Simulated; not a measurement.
```yaml
crystal:
  periodic: [false, false, false]
  atoms:
    - {symbol: In, position_ang: [0.021423, 0.015376, -2.434654]}
    - {symbol: P, position_ang: [0.002146, -0.003917, 0.150091]}
    - {symbol: C, position_ang: [0.693357, 1.532584, 0.829443]}
    - {symbol: C, position_ang: [-1.688437, -0.168641, 0.794203]}
    - {symbol: C, position_ang: [0.976332, -1.381969, 0.822518]}
    - {symbol: H, position_ang: [0.661607, 1.546706, 1.929385]}
    - {symbol: H, position_ang: [0.117982, 2.378515, 0.424558]}
    - {symbol: H, position_ang: [1.733390, 1.629758, 0.484139]}
    - {symbol: H, position_ang: [-2.283639, 0.681656, 0.429328]}
    - {symbol: H, position_ang: [-2.125805, -1.092301, 0.386669]}
    - {symbol: H, position_ang: [-1.708700, -0.195019, 1.894185]}
    - {symbol: H, position_ang: [0.545903, -2.325134, 0.454381]}
    - {symbol: H, position_ang: [2.003404, -1.300807, 0.436425]}
    - {symbol: H, position_ang: [0.986219, -1.379962, 1.922971]}
    - {symbol: Cl, position_ang: [2.352104, 0.029358, -2.834893]}
    - {symbol: Cl, position_ang: [-1.150885, 2.034445, -2.818984]}
    - {symbol: Cl, position_ang: [-1.136390, -2.000649, -2.869775]}
basis:
  gaussian: {orbitals: def2-mTZVP}
magnetization: {spin_polarized: true, initial_magnetization: 2}
hamiltonian: {xc: {name: PBE}}
scf: {omitted_lower_state_checks: [starts]}
```

```sh
$ dft run in.yaml --threads 4 --pin off --events-out ev --progress --plain --max-ram 4787MiB
```

It prints (some lines left out):

```
Functional definition: PBE
2220 factors; their error is unknown
mean field evaluation 1: about -55248.4345 eV, gradient 6.5e1 eV
mean field evaluation 2: about -55225.8562 eV, gradient 8.6e1 eV
mean field evaluation 4: about -55264.6388 eV, gradient 1.8e1 eV
mean field evaluation 8: about -55267.0464 eV, gradient 3.0e0 eV
mean field evaluation 16: about -55267.0340 eV, gradient 9.8e-2 eV
mean field evaluation 32: about -55267.0341 eV, gradient 4.7e-4 eV
mean field -55267.03409831 eV, -2031.0260417719 hartree, gradient 5.5e-6 eV, S^2 2.001641; 0 other end points of the search recorded, 0 dependent functions left out
reference -55267.03416500 eV, -2031.0260442227 hartree; 58, 56 occupied and 150, 152 virtual orbitals, 2220 factors
Total energy: -55267.03416500 eV, -2031.0260442227 hartree
Checks for a lower state left out: starts
```

It took 50 s on 4 threads of Intel Xeon on a shared host, peak host memory 0.88 GiB.

In the def2 sets In takes a core potential; there is no spin–orbit coupling.
